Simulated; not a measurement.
## Relative stability

The two ends of one reaction step of CH8AsGaO, closed shell (PBE0-D4/def2-TZVP).

A:

Ga1  (-1.166, 0.284, 0.964)
O2  (0.527, 0.932, 0.981)
C3  (1.021, 1.723, -0.059)
H4  (-1.567, -0.453, 2.281)
H5  (-2.123, 0.931, -0.101)
H6  (0.508, -1.588, -1.686)
As7  (-0.326, -1.898, -0.467)
H8  (0.230, 2.213, -0.646)
H9  (1.665, 2.511, 0.349)
H10  (1.632, 1.134, -0.760)
H11  (0.706, -2.752, 0.229)
H12  (-1.105, -3.038, -1.084)
(Å)

B:

Ga1  (-1.297, -0.309, 0.858)
O2  (0.692, 0.482, 0.616)
C3  (0.889, 1.413, -0.452)
H4  (-1.304, -0.506, 2.416)
H5  (-2.062, 0.877, 0.159)
H6  (1.226, -0.304, 0.451)
As7  (-0.982, -2.345, -0.480)
H8  (0.269, 2.278, -0.229)
H9  (1.937, 1.713, -0.492)
H10  (0.579, 0.984, -1.407)
H11  (0.351, -2.678, 0.187)
H12  (-0.298, -1.604, -1.626)
(Å)

Basis: def2-TZVPP; cores frozen in the correlated methods. Filled d shells of the heavier atoms are correlated. The def2 sets are not built for correlating such inner shells, so the correlated values are less sure here. B3LYP uses VWN-RPA correlation.

Task: Which structure is lower at CCSD(T), and by how much? (Judge from chemistry; the value comes from the calculation.)

Result: The calculation gives: B, by 7.90 kcal/mol (electronic energy, against the other). By their contacts, A is CH₈AsGaO ([CH3][O][GaH2][AsH3]) and B is CH₈AsGaO ([CH3][OH][GaH2][AsH2]).

All methods give the same order:

```tsv
method	E(B) − E(A) (kcal/mol)
SPW92	-9.17
PBE-D4	-7.99
BLYP-D4	-6.31
r2SCAN-D4	-7.98
B97M-V	-6.06
PBE0-D4	-8.86
B3LYP-D4	-7.19
r2SCAN0-D4	-8.96
BHLYP-D4	-7.68
CAM-B3LYP-D4	-6.85
wB97X-V	-7.08
wB97M-V	-8.92
B2PLYP	-7.13
PBE-QIDH	-8.48
RPA on PBE	-7.08
HF	-6.74
MP2	-7.74
CCSD	-7.84
CCSD(T)	-7.90
```

The T1 diagnostic stays at or below 0.013.

Labels in which every atom is bracketed show which atoms are joined, not bond orders.

For scale, one of the runs: CCSD(T)/def2-TZVPP, 270 basis functions, launched by `dft run in.yaml --threads 8 --pin off --events-out ev --progress --plain --max-ram 19148MiB`. The run took 4.4 min on 8 CPU threads of an Arm Neoverse V2 (shared host), with 7.3 GiB of host memory at its peak.
